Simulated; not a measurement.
`B[SiH](Br)C=O` + NH₃ → `N[SiH](Br)C=O` + BH₃  (cleavage of the Si–B bond)

Isolated molecules relaxed with PBE0-D4/def2-TZVP; ΔE leaves out vibrations. CCSD(T)/CBS adds triple-zeta CCSD(T) − MP2 to the extrapolated MP2 energy (def2 sets, frozen cores). This one scheme is used for every species. For Br outer-core shells are correlated without core-valence functions, which leaves a few kJ/mol of doubt a bond. Scalar relativity is left out up to krypton. One conformer a species, not always the lowest.

| species | CCSD(T)/def2-TZVPP energy (Eh) |
| --- | --- |
| `B[SiH](Br)C=O` | -3002.09961 |
| NH₃ | -56.47595 |
| `N[SiH](Br)C=O` | -3032.06683 |
| BH₃ | -26.53831 |

(1) Work out ΔE.

Largest T1 diagnostic among the species: 0.013.

Results:

(1) ΔE = (-3032.06683) + (-26.53831) − (-3002.09961) − (-56.47595) = -0.02958 Eh = -77.7 kJ/mol. CCSD(T)/CBS gives -78.5 kJ/mol.

In def2-TZVPP, CCSD(T) changes the Hartree–Fock value by +15.4 kJ/mol (the triples alone add +1.7 kJ/mol) and MP2 changes it by +5.9 kJ/mol. From PBE to PBE0 (25 % exact exchange), in def2-TZVPP and without D4, ΔE moves by −9.7 kJ/mol.

Wall times of runs on species here (4 to 9 atoms): PBE0-D4/def2-TZVPP single point (4 runs), 0.45 to 3.6 s each; CCSD(T)/def2-TZVPP single point (4 runs), 0.85 s to 3.8 min each. They ran on 2 to 4 threads of various AMD EPYC, Arm Neoverse and Intel Xeon processors (where recorded). Some hosts were shared, so the times are rough. The program was a development build.
